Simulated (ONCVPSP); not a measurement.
Cutoff test, germanium, ONCV

```
Element                 : germanium (Ge)
Generator               : ONCVPSP 4.0.1
Type                    : optimised norm-conserving Vanderbilt (ONCV)
Functional              : LDA (Perdew-Zunger)
Relativity              : scalar-relativistic
Frozen core             : [Ar] 3d10
Valence charge          : 4
Reference configuration : 4s1 4p3
Partial waves           : 4s: rc 1.70 bohr, ncon 5, nbas 8, qcut 4 1/bohr, 1 projector; 4p: rc 1.75 bohr, ncon 4, nbas 7, qcut 5.5 1/bohr, 1 projector; d scattering state at 0.22 Ha: rc 1.90 bohr, ncon 4, nbas 7, qcut 4.9 1/bohr, 2 projectors, debl 0.4 Ha
Local potential         : polynomial inside 1.55 bohr (lpopt 5, dvloc0 0 Ha)
Core correction         : Teter function, fcfact 4.5, rcfact 1.75
```

For each optimised wave give the share of its norm inside rc, the residual kinetic energy above qcut (Ha) and the cutoffs (Ha) for errors of 10, 1, 0.1 and 0.01 mHa per electron.

```json
{"wave": "4s", "norm inside rc": "0.351", "residual KE": "1.8e-03", "10 mHa": "6.0", "1 mHa": "9.2", "0.1 mHa": "26.1", "0.01 mHa": "38.1"}
{"wave": "4p", "norm inside rc": "0.182", "residual KE": "5.6e-06", "10 mHa": "2.1", "1 mHa": "7.9", "0.1 mHa": "10.8", "0.01 mHa": "14.0"}
{"wave": "d projector 1", "norm inside rc": "0.061", "residual KE": "2.7e-03", "10 mHa": "7.4", "1 mHa": "23.8", "0.1 mHa": "45.9", "0.01 mHa": "61.6"}
{"wave": "d projector 2", "norm inside rc": "0.089", "residual KE": "4.9e-03", "10 mHa": "3.8", "1 mHa": "51.9", "0.1 mHa": "64.9", "0.01 mHa": "85.8"}
```

The occupied waves need 9.2 Ha and 26 Ha for 1 and 0.1 mHa. Note: ghosts flagged at negative energy: d at -22.7 eV; GHOST(+) flagged for s at 33.8 eV. A true bound ghost makes a file unfit for plane-wave use.

The ONCVPSP run behind this took 2.6 s on one thread (processor not recorded).
